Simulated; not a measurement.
Program: an electronic-structure code.

Input:

```yaml
crystal:
  periodic: [false, false, false]
  atoms:
    - { symbol: Ge, position_ang: [0.536974, 0.040762, -0.191791] }
    - { symbol: H, position_ang: [0.62918, -0.047564, 1.349548] }
    - { symbol: H, position_ang: [1.978064, 0.07582, -0.77072] }
    - { symbol: H, position_ang: [-0.203617, 1.327736, -0.614585] }
    - { symbol: H, position_ang: [-0.185981, -1.206196, -0.752167] }
    - { symbol: O, position_ang: [-2.54429, -0.007729, 1.060113] }
    - { symbol: H, position_ang: [-3.110825, -0.749226, 0.770517] }
    - { symbol: H, position_ang: [-2.565504, -0.063302, 2.035586] }
magnetization:
  spin_polarized: true
  initial_magnetization: 1
basis:
  gaussian: { orbitals: def2-mTZVP }
hamiltonian:
  xc: blyp
  dispersion: d4
neb:
  order_check: false
  images: 7
  f_tol: 0.03
  max_iterations: 8
  final_atoms:
    - { symbol: Ge, position_ang: [-0.26084354, -0.12561876, -0.73987099] }
    - { symbol: H, position_ang: [-0.77453527, 0.76936069, 3.31857041] }
    - { symbol: H, position_ang: [0.97330831, -0.85498727, -0.13953307] }
    - { symbol: H, position_ang: [-0.07048913, 1.40585658, -0.73386012] }
    - { symbol: H, position_ang: [-0.54989265, -0.66231909, -2.16983566] }
    - { symbol: O, position_ang: [-1.72255176, -0.37238252, 0.32585307] }
    - { symbol: H, position_ang: [-2.00075167, -1.30863628, 0.35185932] }
    - { symbol: H, position_ang: [-1.06024329, 0.51902763, 2.67331804] }
  initial_path:
    images:
      - { positions_ang: [[0.536974, 0.040762, -0.191791], [0.62918, -0.047564, 1.349548], [1.978064, 0.07582, -0.77072], [-0.203617, 1.327736, -0.614585], [-0.185981, -1.206196, -0.752167], [-2.54429, -0.007729, 1.060113], [-3.110825, -0.749226, 0.770517], [-2.565504, -0.063302, 2.035586]] }
      - { positions_ang: [[0.40263782, 0.03125282, -0.14386753], [0.47216089, -0.03754606, 1.48712971], [1.84875484, 0.05866066, -0.70739365], [-0.33576783, 1.31316257, -0.58816995], [-0.32181595, -1.21967686, -0.69475784], [-2.3992831, -0.00655789, 0.95861109], [-2.96038961, -0.71949184, 0.59782438], [-2.17229606, -0.04950239, 1.9771248]] }
      - { positions_ang: [[0.26830164, 0.02174364, -0.09594406], [0.31514178, -0.02752813, 1.62471141], [1.71944567, 0.04150132, -0.64406729], [-0.46791867, 1.29858914, -0.56175491], [-0.45765089, -1.23315773, -0.63734868], [-2.25427619, -0.00538679, 0.85710918], [-2.80995422, -0.68975768, 0.42513176], [-1.77908812, -0.03570278, 1.9186636]] }
      - { positions_ang: [[0.13396546, 0.01223445, -0.0480206], [0.15812267, -0.01751019, 1.76229312], [1.59013651, 0.02434199, -0.58074094], [-0.6000695, 1.28401572, -0.53533986], [-0.59348584, -1.24663859, -0.57993952], [-2.10926929, -0.00421568, 0.75560726], [-2.65951883, -0.66002352, 0.25243914], [-1.38588018, -0.02190317, 1.8602024]] }
      - { positions_ang: [[-0.00037072, 0.00272527, -9.713e-05], [0.00110355, -0.00749225, 1.89987483], [1.46082734, 0.00718265, -0.51741459], [-0.73222034, 1.26944229, -0.50892482], [-0.72932078, -1.26011946, -0.52253035], [-1.96426239, -0.00304458, 0.65410535], [-2.50908344, -0.63028936, 0.07974652], [-0.99267223, -0.00810356, 1.80174119]] }
      - { positions_ang: [[-0.06548892, -0.02936074, -0.18504059], [-0.19280615, 0.18672098, 2.25454872], [1.33894758, -0.20835983, -0.42294421], [-0.56678753, 1.30354586, -0.56515864], [-0.68446375, -1.11066937, -0.93435668], [-1.90383473, -0.09537906, 0.57204228], [-2.3820005, -0.79987609, 0.14777472], [-1.009565, 0.12367923, 2.01963541]] }
      - { positions_ang: [[-0.13060713, -0.06144674, -0.36998406], [-0.38671586, 0.38093422, 2.60922262], [1.21706783, -0.42390231, -0.32847383], [-0.40135473, 1.33764944, -0.62139247], [-0.63960672, -0.96121927, -1.346183], [-1.84340707, -0.18771355, 0.48997921], [-2.25491756, -0.96946282, 0.21580292], [-1.02645776, 0.25546203, 2.23752962]] }
      - { positions_ang: [[-0.19572533, -0.09353275, -0.55492752], [-0.58062557, 0.57514746, 2.96389651], [1.09518807, -0.63944479, -0.23400345], [-0.23592193, 1.37175301, -0.67762629], [-0.59474969, -0.81176918, -1.75800933], [-1.78297942, -0.28004803, 0.40791614], [-2.12783461, -1.13904955, 0.28383112], [-1.04335052, 0.38724483, 2.45542383]] }
      - { positions_ang: [[-0.26084354, -0.12561876, -0.73987099], [-0.77453527, 0.76936069, 3.31857041], [0.97330831, -0.85498727, -0.13953307], [-0.07048913, 1.40585658, -0.73386012], [-0.54989265, -0.66231909, -2.16983566], [-1.72255176, -0.37238252, 0.32585307], [-2.00075167, -1.30863628, 0.35185932], [-1.06024329, 0.51902763, 2.67331804]] }
```

Run as:

```bash
$ dft run input.yaml --threads 1 --pin off --max-ram 2048MiB --backend cpu --events-out ev --progress --plain --runs-dir out
```

What does the program answer?

The program refused the input.

```
Error: a molecule whose nuclei and cores have a total charge of 46 cannot have a net charge of 0 together with 1 unpaired electrons
```

The BLYP-D4/def2-mTZVP path search behind this (8 atoms in its input) lasted 0.03 s of wall time on one thread of Arm Neoverse V1. The host was shared with other jobs. The program was a development build.
